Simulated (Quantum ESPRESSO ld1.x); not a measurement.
All-electron atom: At V in [Hg] 6p1.

All-electron calculation, Dirac Kohn-Sham, PBE, spin-unpolarised, spherical densities, point nucleus; open shells are shared between the two j in proportion to 2j + 1. Program: ld1.x of Quantum ESPRESSO 7.5.

Energy parts (Ry):
part                      energy
total                  -45848.30
kinetic                 54156.54
electron-nucleus      -116436.68
Hartree                 17260.64
exchange-correlation     -828.80

Orbitals (lengths in bohr, moments of r in powers of bohr; r(max) is where P^2 peaks):
[
 {"orbital": "1s1/2", "occ.": "2", "eigenvalue (Ry)": "-7041.28", "r(max)": "0.009289", "<1/r>": "107.4", "small-component weight": "1.06e-01"},
 {"orbital": "2s1/2", "occ.": "2", "eigenvalue (Ry)": "-1277.81", "r(max)": "0.05453", "<1/r>": "26.72", "small-component weight": "2.47e-02"},
 {"orbital": "2p1/2", "occ.": "2", "eigenvalue (Ry)": "-1228.69", "r(max)": "0.03964", "<1/r>": "26.64", "small-component weight": "2.48e-02"},
 {"orbital": "2p3/2", "occ.": "4", "eigenvalue (Ry)": "-1037.53", "r(max)": "0.04771", "<1/r>": "20.80", "small-component weight": "2.15e-02"},
 {"orbital": "3s1/2", "occ.": "2", "eigenvalue (Ry)": "-314.077", "r(max)": "0.1535", "<1/r>": "9.780", "small-component weight": "8.35e-03"},
 {"orbital": "3p1/2", "occ.": "2", "eigenvalue (Ry)": "-291.887", "r(max)": "0.1428", "<1/r>": "9.682", "small-component weight": "8.30e-03"},
 {"orbital": "3p3/2", "occ.": "4", "eigenvalue (Ry)": "-248.792", "r(max)": "0.1590", "<1/r>": "8.149", "small-component weight": "7.36e-03"},
 {"orbital": "3d3/2", "occ.": "4", "eigenvalue (Ry)": "-212.786", "r(max)": "0.1231", "<1/r>": "8.051", "small-component weight": "7.25e-03"},
 {"orbital": "3d5/2", "occ.": "6", "eigenvalue (Ry)": "-203.728", "r(max)": "0.1275", "<1/r>": "7.719", "small-component weight": "7.00e-03"},
 {"orbital": "4s1/2", "occ.": "2", "eigenvalue (Ry)": "-76.3519", "r(max)": "0.3439", "<1/r>": "4.167", "small-component weight": "2.92e-03"},
 {"orbital": "4p1/2", "occ.": "2", "eigenvalue (Ry)": "-66.6246", "r(max)": "0.3409", "<1/r>": "4.055", "small-component weight": "2.82e-03"},
 {"orbital": "4p3/2", "occ.": "4", "eigenvalue (Ry)": "-55.8618", "r(max)": "0.3733", "<1/r>": "3.526", "small-component weight": "2.46e-03"},
 {"orbital": "4d3/2", "occ.": "4", "eigenvalue (Ry)": "-40.1309", "r(max)": "0.3632", "<1/r>": "3.335", "small-component weight": "2.26e-03"},
 {"orbital": "4d5/2", "occ.": "6", "eigenvalue (Ry)": "-38.1245", "r(max)": "0.3729", "<1/r>": "3.218", "small-component weight": "2.17e-03"},
 {"orbital": "4f5/2", "occ.": "6", "eigenvalue (Ry)": "-17.6275", "r(max)": "0.3254", "<1/r>": "2.906", "small-component weight": "1.81e-03"},
 {"orbital": "4f7/2", "occ.": "8", "eigenvalue (Ry)": "-17.1500", "r(max)": "0.3298", "<1/r>": "2.862", "small-component weight": "1.78e-03"},
 {"orbital": "5s1/2", "occ.": "2", "eigenvalue (Ry)": "-16.7612", "r(max)": "0.7369", "<1/r>": "1.771", "small-component weight": "8.37e-04"},
 {"orbital": "5p1/2", "occ.": "2", "eigenvalue (Ry)": "-13.2879", "r(max)": "0.7674", "<1/r>": "1.653", "small-component weight": "7.47e-04"},
 {"orbital": "5p3/2", "occ.": "4", "eigenvalue (Ry)": "-11.0914", "r(max)": "0.8418", "<1/r>": "1.460", "small-component weight": "6.31e-04"},
 {"orbital": "5d3/2", "occ.": "4", "eigenvalue (Ry)": "-6.14383", "r(max)": "0.9483", "<1/r>": "1.208", "small-component weight": "4.49e-04"},
 {"orbital": "5d5/2", "occ.": "6", "eigenvalue (Ry)": "-5.85031", "r(max)": "0.9756", "<1/r>": "1.166", "small-component weight": "4.24e-04"},
 {"orbital": "6s1/2", "occ.": "2", "eigenvalue (Ry)": "-4.24736", "r(max)": "1.660", "<1/r>": "0.7200", "small-component weight": "1.82e-04"},
 {"orbital": "6p1/2", "occ.": "0.333333", "eigenvalue (Ry)": "-3.34176", "r(max)": "1.845", "<1/r>": "0.6338", "small-component weight": "1.44e-04"},
 {"orbital": "6p3/2", "occ.": "0.666667", "eigenvalue (Ry)": "-2.99876", "r(max)": "2.030", "<1/r>": "0.5719", "small-component weight": "1.22e-04"}
]

The highest occupied level is 6p3/2 at -40.800 eV. For comparison, the ionisation energy in NIST's Atomic Spectra Database is 50.390 eV (semi-empirical). In exact Kohn-Sham theory the highest level is minus the ionisation energy, but local and semilocal functionals leave it too shallow, through self-interaction and a potential that decays too fast; potentials with the right tail come closer. Summed over all electrons, <r^2> = 40.08 bohr^2, which gives a Langevin (diamagnetic) susceptibility term of -31.7 x 10^-6 cm^3/mol.

Beside tabulated values, note that spin-unpolarised runs miss the spin-polarisation part of the exchange energy of open shells.

Timing: the calculation behind this needed 2.1 s of wall time on one thread (processor not recorded).
